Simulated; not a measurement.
Results of a calculation; reference values are marked as such.
Problem. Valence configurations of Fm I (all share [Rn]). Level of theory: scalar-relativistic Kohn-Sham, LDA (Slater exchange, Perdew-Wang correlation), spin-polarised, spherical densities, finite nucleus; open shells are filled with parallel spins first (spin-orbit coupling, left out, can overturn this in heavy ions); Fermi nuclear charge, rms radius 5.89 fm (estimated from 0.836 A^(1/3) + 0.57 fm) (a radial shooting solver on a logarithmic mesh with Libxc functionals). Order these by energy: 5f12 6d1 7s1; 5f12 7s2; 5f11 7s2 7p1; 5f11 7s1 7p2; 5f11.5 7s2 7p0.5; 5f10 6d2 7s2; 5f11 6d2 7s1; 5f13 7s1; 5f11.5 6d0.5 7s2; 5f12 7s1 7p1.

Solution. From the lowest, in eV above it: 5f12 7s2 0.000; 5f13 7s1 1.143; 5f11.5 6d0.5 7s2 2.332; 5f11.5 7s2 7p0.5 2.563; 5f12 6d1 7s1 3.028; 5f12 7s1 7p1 3.052; 5f11 7s2 7p1 6.576; 5f11 6d2 7s1 7.686; 5f11 7s1 7p2 10.312; 5f10 6d2 7s2 13.632. NIST lists [Rn] 5f12 7s2 as the ground configuration; this level of theory agrees among the configurations tried. The energies are those of spherical high-spin densities, not of single terms.

Run times: 10 timed runs behind this needed 0.46 to 0.93 s of wall time each (median 0.48 s), on one thread (processor not recorded).
